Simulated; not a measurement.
Two members of one family (Series Cp*ZrX3), computed with an electronic-structure code in the gas phase; def2 core potentials for Zr, no spin–orbit coupling. The two geometries come from different levels. Binding counts from free atoms in the multiplicity of their measured ground term, without zero-point energy. A dash marks a value that wasn't run or was left out as unsound. The structures are stationary points that may keep the symmetry of their start. Remarks come from the PBE and PBE0 runs and from stability tests at other levels; not every state was tested. HOMO above LUMO (over both spins in singlets and doublets, within one spin in higher multiplets; at PBE or PBE0), or a gap under 0.15 eV within one spin, warns that the state may not be the lowest or that an electron is smeared out.

First: ZrCp*H3 (singlet, charge 0, r2SCAN-D4/def2-SVP geometry).

```xyz
29

Zr    1.5458   -0.3951   -0.9406
C     0.2673    2.7215    0.2075
C     0.0393    1.2426    0.1432
C    -0.7332    0.5540   -0.8464
C    -1.2917    1.1851   -2.0831
C    -0.8435   -0.8158   -0.4578
C    -1.6359   -1.8881   -1.1403
C    -0.1321   -0.9799    0.7789
C    -0.0687   -2.2499    1.5701
C     0.4100    0.2896    1.1442
C     1.2487    0.5990    2.3457
H    -0.5600    3.2140    0.7494
H     0.3233    3.1705   -0.7945
H     1.2021    2.9676    0.7312
H    -1.6767    0.4331   -2.7858
H    -0.5313    1.7825   -2.6137
H    -2.1206    1.8731   -1.8349
H    -1.1255   -2.8621   -1.1020
H    -2.6178   -2.0144   -0.6492
H    -1.8122   -1.6533   -2.1981
H     0.0614   -3.1310    0.9228
H    -1.0042   -2.3998    2.1381
H     0.7646   -2.2445    2.2851
H     1.5750   -0.3161    2.8594
H     0.6860    1.2138    3.0706
H     2.1522    1.1717    2.0756
H     0.9746   -1.2082   -2.5344
H     2.5430   -1.5285    0.1755
H     2.3600    1.2685   -1.2167
```

```
              level  HOMO (eV)  LUMO (eV)  gap (eV)  vertical triplet (eV)  binding per atom (eV)
    PBE-D4/def2-SVP      -5.69      -2.09      3.60                      –                      –
   PBE-D4/def2-TZVP      -5.72      -2.14      3.58                      –                      –
r2SCAN-D4/def2-TZVP      -5.86      -1.96      3.90                   3.61                      –
   PBE0-D4/def2-SVP      -6.74      -1.25      5.49                      –                   4.43
  PBE0-D4/def2-TZVP      -6.72      -1.28      5.44                   3.81                   4.38
```

Metal–donor distances: 5 × C 2.47 to 2.48 Å, 3 × H 1.87 to 1.88 Å. Remarks: gap within one spin near zero at PBE or PBE0 (triplet), HOMO above LUMO (triplet).

Second: ZrCp*Br3 (singlet, charge 0, PBE-D4/def2-SVP geometry).

| atom | x (Å) | y (Å) | z (Å) |
| --- | --- | --- | --- |
| Zr1 | 1.2940 | 1.1163 | -0.7642 |
| C2 | -1.8642 | 1.8739 | 0.7760 |
| C3 | -0.9087 | 0.7858 | 0.3896 |
| C4 | -0.9508 | 0.0207 | -0.8258 |
| C5 | -1.8896 | 0.2537 | -1.9732 |
| C6 | 0.0128 | -1.0408 | -0.7193 |
| C7 | 0.2108 | -2.1612 | -1.6956 |
| C8 | 0.6646 | -0.9214 | 0.5571 |
| C9 | 1.6546 | -1.8943 | 1.1235 |
| C10 | 0.1007 | 0.2130 | 1.2381 |
| C11 | 0.4464 | 0.6773 | 2.6224 |
| H12 | -2.7532 | 1.4328 | 1.2768 |
| H13 | -2.2215 | 2.4445 | -0.1023 |
| H14 | -1.4094 | 2.5989 | 1.4771 |
| H15 | -1.4810 | -0.1383 | -2.9239 |
| H16 | -2.1036 | 1.3307 | -2.1186 |
| H17 | -2.8631 | -0.2529 | -1.7913 |
| H18 | 1.2560 | -2.5257 | -1.7045 |
| H19 | -0.4385 | -3.0218 | -1.4240 |
| H20 | -0.0431 | -1.8586 | -2.7288 |
| H21 | 2.3051 | -2.3286 | 0.3402 |
| H22 | 1.1225 | -2.7371 | 1.6165 |
| H23 | 2.3121 | -1.4228 | 1.8780 |
| H24 | 1.4820 | 0.4040 | 2.8997 |
| H25 | -0.2353 | 0.2186 | 3.3705 |
| H26 | 0.3510 | 1.7762 | 2.7240 |
| Br27 | 1.7457 | 0.5994 | -3.2013 |
| Br28 | 3.5364 | 0.9912 | 0.4055 |
| Br29 | 0.6669 | 3.5665 | -0.7222 |

**Question.** Estimate the same table for the second.

**Answer.** 
```tsv
level	HOMO (eV)	LUMO (eV)	gap (eV)	vertical triplet (eV)	binding per atom (eV)
PBE-D4/def2-SVP	-6.01	-2.67	3.33	–	–
PBE-D4/def2-TZVP	-6.05	-2.76	3.29	–	–
r2SCAN-D4/def2-TZVP	-6.25	-2.67	3.58	3.41	–
PBE0-D4/def2-SVP	-7.11	-1.98	5.12	–	4.60
PBE0-D4/def2-TZVP	-7.10	-2.02	5.08	3.51	4.54
```

Metal–donor distances: 5 × C 2.50 to 2.51 Å, 3 × Br 2.53 Å. Remarks: gap within one spin near zero at PBE or PBE0 (triplet), HOMO above LUMO (triplet).

Wall times with 29 atoms in the input: PBE-D4/def2-SVP single point (2 runs), 4.8 to 12 s each; PBE0-D4/def2-SVP single point (2 runs), 7 to 10 s each; PBE-D4/def2-TZVP single point (3 runs), 6 to 29 s each; r2SCAN-D4/def2-TZVP single point (4 runs), 6 to 25 s each; PBE0-D4/def2-TZVP single point (7 runs), 4 to 47 s each; r2SCAN-D4/def2-SVP relaxation, 36 s; PBE-D4/def2-SVP relaxation, 72 s. They ran on one NVIDIA H100 GPU, with 2 threads of AMD EPYC 7R13. Launch command: `dft run in.yaml --threads 2 --pin off --events-out ev --progress --plain --max-ram 32768MiB --backend cuda --devices 0, --max-vram 18GiB`. This isn't a like-for-like benchmark. The hosts and some GPUs were shared, so the times are rough. The program was a development build.
